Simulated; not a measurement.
Coupled-cluster diagnostics for (ClBe-mu-Me)2 (C₂H₆Be₂Cl₂).

Geometry of the singlet (PBE-D4/def2-SVP):

Cartesian coordinates in Å:
```
Be 0.1416 0.6413 -0.7728
Be 0.2502 -0.5772 0.7954
C 0.1001 -1.1825 -0.9269
C -0.3849 1.1358 0.9106
Cl 0.7085 1.8215 -2.1108
Cl 1.0071 -1.5414 2.2103
H -0.4579 -2.0051 -0.4181
H -0.5519 -0.9343 -1.7987
H 1.0240 -1.6335 -1.3397
H 0.2959 1.8469 1.4189
H -1.1111 1.7508 0.3264
H -1.0214 0.6778 1.7055
```

Correlated methods freeze 12 core orbitals.

Q: Estimate the CCSD(T) correlation energy, the shares of MP2 and (T), T1 and the reference's ⟨S²⟩ for: charge 0, singlet, own geometry in def2-SVP; and the rough time on 4 threads of Arm Neoverse V1 on a shared host.

A: 
```csv
state,basis,correlation (eV),MP2 share (%),(T) share (%),T1,⟨S²⟩ (pure),wall time
"charge 0, singlet, own geometry",def2-SVP,-19.413,89.2,2.4,0.008,0.00 (0.00),9.5 s
```
Customary marks for T1 are 0.02 (closed shells), 0.045 (open shells) and about 0.05 (3d metals). T1 stays under 0.02 throughout.
